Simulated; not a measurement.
A set of 12 reactions (redistribution), with CCSD(T)/CBS values in kJ/mol:

| reaction | ΔE |
| --- | --- |
| `OBBS` + `[OH][GaH][GeH3]` → `O[BH][GaH][GeH3]` + `OBS` | -47.4 |
| `CB[SiH](O)S` + `C[SiH](N)N` → `CB[SiH](N)N` + `C[SiH](O)S` | -1.7 |
| `C[N](C)[Mg][N](C)C` + `[F][Ge][SH]` → `C[N](C)[Mg][SH]` + `C[N](C)[Ge][F]` | -83.6 |
| `[CH3][InH][Cl]` + `CBCBr` → `[CH3][InH][CH2]Br` + `CBCl` | 65.2 |
| `BI` + `C=N[SiH2]C` → `C=NBI` + `C[SiH3]` | -67.7 |
| `[OH][Hf]([SH])([SH])[SH]` + `[OH][Sn]([F])([F])[F]` → `[F][Hf]([SH])([SH])[SH]` + `[OH][Sn]([OH])([F])[F]` | -20.5 |
| `[OH][SnH]([OH])[Cl]` + `C[O][Ga]([NH2])[Cl]` → `C[O][SnH]([OH])[OH]` + `[NH2][Ga]([Cl])[Cl]` | 6.4 |
| `CC[SiH2][SnH3]` + `[CH3][AlH][I]` → `CC[SiH2]I` + `[CH3][AlH][SnH3]` | 55.3 |
| `C[Si](C)(F)BF` + `OC[CH2][GaH2]` → `C[Si](C)(F)[GaH2]` + `OCCBF` | -30.8 |
| `C[SiH2][SiH2]F` + `O[BH][GaH2]` → `OB[SiH2][SiH2]F` + `[CH3][GaH2]` | -5.8 |
| `BO[SiH](C)Br` + `CN(C)[SiH]` → `BO[SiH2]C` + `CN(C)[Si]Br` | -32.2 |
| `FB[AsH2]` + `C[SiH3]` → `[SiH3][AsH2]` + `CBF` | -32.3 |

Calculated with an electronic-structure code (gas phase, PBE0-D4/def2-TZVP geometries, no zero-point term in ΔE). CBS: MP2 limit from def2 TZ/QZ plus the TZ coupled-cluster correction, frozen cores. This one scheme is used for every species. DFT in def2-TZVPP. B3LYP here is the variant with VWN-RPA as its local correlation; programs differ in this. def2 core potentials past Kr. For As, Br, Ga, Ge, Hf, I, In, Mg, Sn outer-core shells are correlated without core-valence functions, which leaves a few kJ/mol of doubt a bond. Scalar relativity is left out up to krypton. One conformer a species, not always the lowest. Close contacts that the SMILES don't draw, and that count in the energies: S···B 2.13 Å in `CB[SiH](O)S`; Br···B 2.47 Å in `CBCBr`; Br···In 3.07 Å in `[CH3][InH][CH2]Br`; Ga···O 2.21 Å in `OC[CH2][GaH2]`.

(1) Give the mean, mean absolute and largest difference (level minus CCSD(T)/CBS, kJ/mol) for: PBE-D4, r2SCAN-D4, PBE0-D4, B3LYP-D4, ωB97M-V, B2PLYP, r2SCAN, PBE0, B3LYP, HF/def2-TZVPP, MP2/def2-TZVPP, CCSD/def2-TZVPP, HF/CBS(def2), CCSD/CBS(def2). (An estimate is asked.)

The largest T1 diagnostic in the set is 0.016, for `[F][Hf]([SH])([SH])[SH]` (customary mark 0.02).

CCSD(T)/CBS is a level of theory with its own doubt, and the functionals carry their triple-zeta basis error, so these figures describe this set and don't rank the functionals.

Answers

(1) Computed: 
```
          level  mean  mean absolute  largest
         PBE-D4  -1.7            7.5    -22.6
      r2SCAN-D4  -1.0            4.5    -15.3
        PBE0-D4  -1.5            5.5    -15.2
       B3LYP-D4  -1.8            4.6    -13.1
        ωB97M-V  -0.7            2.7     -5.2
         B2PLYP  -1.0            2.9     -6.8
         r2SCAN  -1.1            4.5    -15.6
           PBE0  -1.8            5.8    -15.7
          B3LYP  -2.4            6.1    -14.0
  HF/def2-TZVPP  -1.9            9.7    -48.7
 MP2/def2-TZVPP   1.0            2.5      9.9
CCSD/def2-TZVPP   0.0            1.8     -7.2
   HF/CBS(def2)  -1.5           10.1    -49.6
 CCSD/CBS(def2)  -0.3            1.9     -8.8
```

Wall-clock times of runs on species here (4 to 19 atoms): PBE-D4/def2-TZVPP single point (47 runs), 0.6 to 6.5 s each on 2 to 4 threads, plus one NVIDIA H100 GPU for 4 of the runs; B3LYP-D4/def2-TZVPP single point (47 runs), 0.75 to 13 s each on 2 to 4 threads, plus one NVIDIA H100 GPU for 4 of the runs; r2SCAN-D4/def2-TZVPP single point (47 runs), 1.4 to 12 s each on 2 to 4 threads, plus one NVIDIA H100 GPU for 4 of the runs; wB97M-V/def2-TZVPP single point (47 runs), 2.2 to 28 s each on 2 to 4 threads, plus one NVIDIA H100 GPU for 4 of the runs; PBE0-D4/def2-TZVP relaxation (47 runs), 2.9 s to 4.3 min each on 2 to 4 threads, plus one NVIDIA H100 GPU for 5 of the runs; PBE0-D4/def2-TZVP vibrational analysis (36 runs), 7.5 s to 9.6 min each on 2 to 4 threads, plus one NVIDIA H100 GPU for one of the runs. They ran on various AMD EPYC, Arm Neoverse and Intel Xeon processors (where recorded). Some hosts and some GPUs were shared, and the program was a development build.
